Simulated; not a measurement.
Start from `Cl[SiH]1CN1` and change one atom or group to get `BN[SiH]1CN1`.

PBE0-D4/def2-TZVP geometries, multiplicity 1. Each molecule was computed in one conformer, which needn't be the lowest.

```csv
property,`Cl[SiH]1CN1`
HOMO–LUMO gap (PBE/def2-TZVPP) / eV,5.00
HOMO–LUMO gap (ωB97M-V/def2-TZVPP) / eV,11.14
HOMO–LUMO gap (PBE0/def2-TZVPP) / eV,7.16
HOMO energy (B3LYP/def2-TZVPP) / eV,-6.83
HOMO–LUMO gap (B3LYP/def2-TZVPP) / eV,6.69
size of the dipole moment (PBE/def2-TZVPP) / D,0.59
```

Q: What does the change do to each property? (An estimate is asked.)

A: the program gave:
| property | `BN[SiH]1CN1` | shift |
| --- | --- | --- |
| HOMO–LUMO gap (PBE/def2-TZVPP) / eV | 4.34 | -0.66 |
| HOMO–LUMO gap (ωB97M-V/def2-TZVPP) / eV | 10.70 | -0.44 |
| HOMO–LUMO gap (PBE0/def2-TZVPP) / eV | 6.56 | -0.60 |
| HOMO energy (B3LYP/def2-TZVPP) / eV | -6.64 | 0.19 |
| HOMO–LUMO gap (B3LYP/def2-TZVPP) / eV | 6.10 | -0.59 |
| size of the dipole moment (PBE/def2-TZVPP) / D | 1.26 | 0.67 |

With PBE0 the HOMO rises by 0.19 eV and the LUMO falls by 0.40 eV, so the gap narrows by about 0.59 eV. PBE moves the HOMO by 0.15 eV and ωB97M-V by 0.18 eV. Dipoles are sizes alone; their direction can turn.

B3LYP here is the variant with VWN-RPA as its local correlation; programs differ in this.

Positive LUMOs are unbound, so they and the gaps depend on the basis.

Wall-clock times of runs on species here (8 to 12 atoms): PBE0-D4/def2-TZVPP single point (2 runs), 3.2 to 3.6 s each on 2 to 4 threads; B97M-V/def2-TZVPP single point, 8 s on 2 threads; PBE0-D4/def2-TZVP relaxation (2 runs), 30 to 37 s each on 2 to 4 threads; PBE0-D4/def2-TZVP vibrational analysis, 2.3 min on 2 threads. They ran on Arm Neoverse V1 or Intel Xeon Platinum 8259CL. The hosts were shared, and the program was a development build.
